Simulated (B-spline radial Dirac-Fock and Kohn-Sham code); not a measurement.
## Ionisation of each subshell: Cf²⁹⁺

System: californium as Cf²⁹⁺, configuration [Xe] 4f14 5d1; nuclear rms radius 5.8435 fm (A = 251).

Level of theory: ΔSCF Dirac-Fock with Breit, self-energy and vacuum polarisation, finite nucleus, configuration average; a radial atomic solver. Correlation and solid-state effects are left out. Energies are counted from the vacuum level.

All terms are in eV, carry their sign (relaxation lowers the binding energy) and add up to the binding energy; ⟨r⟩ is the mean radius of the orbital in the initial state.

```
subshell  −ε (Koopmans)  relaxation    Breit      QED  binding energy  ⟨r⟩ (bohr)
       K       136800.2      -95.82  -600.69  -321.65        135782.0       0.012
      L1        27049.7      -51.59   -77.41   -55.54         26865.1       0.051
      L2        26146.2      -57.86  -127.90    -6.17         25954.3       0.041
      L3        20874.0      -50.48   -64.73    -7.66         20751.1       0.052
      M1         7653.7      -24.27   -16.03   -13.05          7600.3       0.133
      M2         7242.0      -25.96   -26.69    -1.85          7187.5       0.125
      M3         5993.0      -22.12   -12.74    -2.12          5956.0       0.145
      M4         5355.5      -25.85   -11.68     0.86          5318.8       0.124
      M5         5113.4      -24.62    -7.85     0.28          5081.2       0.130
      N1         2640.4       -6.77    -4.13    -3.58          2625.9       0.287
      N2         2449.2       -7.01    -6.83    -0.43          2435.0       0.284
      N3         2105.2       -5.39    -2.94    -0.52          2096.3       0.320
      N4         1802.9       -5.85    -2.38     0.26          1794.9       0.314
      N5         1740.2       -5.40    -1.41     0.11          1733.5       0.324
      N6         1345.8       -6.37    -0.50     0.26          1339.1       0.306
      N7         1328.6       -6.11    -0.06     0.19          1322.6       0.311
      O1         1162.6       -0.86    -1.29    -1.08          1159.3       0.562
      O2         1074.2       -0.90    -2.00    -0.12          1071.2       0.573
      O3          970.9       -0.65    -0.87    -0.15           969.2       0.630
    O4,5          837.6       -0.54    -0.48     0.06           836.6       0.672
```

For the deepest level, K (1s), the Breit terms make up -0.442 % of the binding energy, QED -0.237 % and orbital relaxation -0.071 %.

Going to the tabulated ground configuration of the next ion removes an electron from O4,5 (5d), computed at 836.6 eV. NIST lists 847 ± 4 eV as the ionisation energy of this species (theoretical), +10.40 eV from the computed value. Where a p, d or f shell is open in either ion the computed value averages over both j values and all terms, while the table refers to the lowest levels; that difference holds spin-orbit splitting (largest in heavy or highly charged ions), term energies where several electrons share open shells, and correlation, and it can reach 10 % or more.
